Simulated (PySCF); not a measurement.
Isomers of C7H8O2, mass 124.052 u with the commonest isotopes. Level of theory: PBE0-D3(BJ)/def2-SVP geometry optimisation, gas phase (PySCF). One conformer each, none proved a minimum here; rigid rotors.

Problem. Order these by radius of gyration √(Σ m r²/M), smallest first.
A. `[OH:1][CH2:2][c:3]1[cH:4][cH:5][c:6]([OH:7])[cH:8][cH:9]1` with H–O1–C2–C3 -172°, O1–C2–C3–C4 19°, C5–C6–O7–H 0°
B. `[CH3:1][O:2][C:3](=[O:4])[CH:5]1[CH:6]=[CH:7][CH:8]=[CH:9]1` with C1–O2–C3–O4 -1°, O2–C3–C5–C6 -54°
C. `[CH:1]#[C:2][C@H:3]1[CH2:4][CH2:5][C:6](=[O:7])[O:8][CH2:9]1` with C2–C3–C4–C5 -179°, C3–C4–C5–C6 -44°, C4–C5–C6–O7 -163°, C5–C6–O8–C9 -15°

Solution. B (2.138 Å), C (2.207 Å), A (2.253 Å).

Problem. Order these by out-of-plane moment Σ m c² = (Ia + Ib − Ic)/2, smallest first.
A. `[CH:1]#[C:2][C@H:3]1[CH2:4][CH2:5][C:6](=[O:7])[O:8][CH2:9]1` with C2–C3–C4–C5 -179°, C3–C4–C5–C6 -44°, C4–C5–C6–O7 -163°, C5–C6–O8–C9 -15°
B. `[CH3:1][O:2][C:3](=[O:4])[CH:5]1[CH:6]=[CH:7][CH:8]=[CH:9]1` with C1–O2–C3–O4 -1°, O2–C3–C5–C6 -54°
C. `[CH2:1]=[CH:2][C:3]1=[CH:4][C@@H:5]1[O:6][C:7]([CH3:8])=[O:9]` with C1–C2–C3–C4 179°, C4–C5–O6–C7 -150°, C5–O6–C7–C8 -177°
D. `[OH:1][CH2:2][c:3]1[cH:4][cH:5][c:6]([OH:7])[cH:8][cH:9]1` with H–O1–C2–C3 -172°, O1–C2–C3–C4 19°, C5–C6–O7–H 0° (4-hydroxybenzyl alcohol)

Solution. D (2.76 u·Å²), A (10.63 u·Å²), B (18.59 u·Å²), C (27.46 u·Å²).

Problem. Order these by rotational constant A, smallest first.
A. `[CH:1]#[C:2][C@H:3]1[CH2:4][CH2:5][C:6](=[O:7])[O:8][CH2:9]1` with C2–C3–C4–C5 -179°, C3–C4–C5–C6 -44°, C4–C5–C6–O7 -163°, C5–C6–O8–C9 -15°
B. `[CH2:1]=[CH:2][C:3]1=[CH:4][C@@H:5]1[O:6][C:7]([CH3:8])=[O:9]` with C1–C2–C3–C4 179°, C4–C5–O6–C7 -150°, C5–O6–C7–C8 -177°
C. `[CH3:1][O:2][C:3](=[O:4])[CH:5]1[CH:6]=[CH:7][CH:8]=[CH:9]1` with C1–O2–C3–O4 -1°, O2–C3–C5–C6 -54°
D. `[OH:1][CH2:2][c:3]1[cH:4][cH:5][c:6]([OH:7])[cH:8][cH:9]1` with H–O1–C2–C3 -172°, O1–C2–C3–C4 19°, C5–C6–O7–H 0°

Solution. B (2679 MHz), C (4116 MHz), A (4646 MHz), D (4747 MHz).

```
               SMILES  point group  Ia (u·Å²)  Ib (u·Å²)  Ic (u·Å²)      κ  μa (D)  μb (D)  μc (D)
        OCc1ccc(O)cc1           C1     106.45     526.03     626.95  -0.92    1.25    0.29    0.63
     COC(=O)C1C=CC=C1           C1     122.80     462.72     548.33  -0.89    0.54    1.53    0.67
  C#C[C@H]1CCC(=O)OC1           C1     108.77     506.05     593.56  -0.92    3.82    1.45    0.05
C=CC1=C[C@@H]1OC(C)=O           C1     188.66     411.49     545.22  -0.66    0.43    1.04    1.06
```

Cost: 4 timed runs behind this (PBE0-D3(BJ)/def2-SVP geometry optimisation; inputs of 17 atoms) took 51 s to 5.5 min of wall time each, on one thread of AMD EPYC 7R43 or Intel Xeon Platinum 8488C (where recorded). Some hosts were shared, so the times are rough.
